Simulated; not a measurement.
All-electron atom: neutral livermorium in [Rn] 5f14 6d10 7s2 7p4 (a chosen configuration; the ground configuration is not known). Calculated with a radial shooting solver on a logarithmic mesh with Libxc functionals: non-relativistic Kohn-Sham, SCAN, spin-polarised, spherical densities, point nucleus; open shells are filled with parallel spins first (spin-orbit coupling, left out, can overturn this in heavy ions); meta-GGA in the generalised Kohn-Sham scheme; relativity is left out, which matters for an element this heavy.

Normalised radial functions P(r) = r R(r), r in bohr:

r	7p up	7p down
0.001829	0.0019	0.0019
0.002955	0.0047	0.0046
0.004776	0.0110	0.0108
0.007718	0.0240	0.0237
0.01247	0.0466	0.0460
0.02016	0.0728	0.0718
0.03257	0.0707	0.0697
0.05264	-0.0082	-0.0081
0.08576	-0.1064	-0.1049
0.1386	0.0068	0.0067
0.224	0.1402	0.1383
0.362	-0.1457	-0.1438
0.585	-0.0383	-0.0373
0.9453	0.3143	0.3092
1.528	-0.1819	-0.1786
2.469	-0.6499	-0.6330
3.99	-0.4497	-0.4543
6.448	-0.1101	-0.1296
10.42	-0.0077	-0.0124

7p up: eigenvalue -6.203 eV, 5 radial nodes at r = 0.0509, 0.137, 0.296, 0.607, 1.35 bohr, <r> = 3.10 bohr, 90 % of the charge inside 4.55 bohr. 7p down: eigenvalue -4.819 eV, 5 radial nodes at r = 0.0509, 0.137, 0.296, 0.607, 1.35 bohr, <r> = 3.18 bohr, 90 % of the charge inside 4.72 bohr.

Timing: the run behind this took 3.9 s of wall time on one thread (processor not recorded).
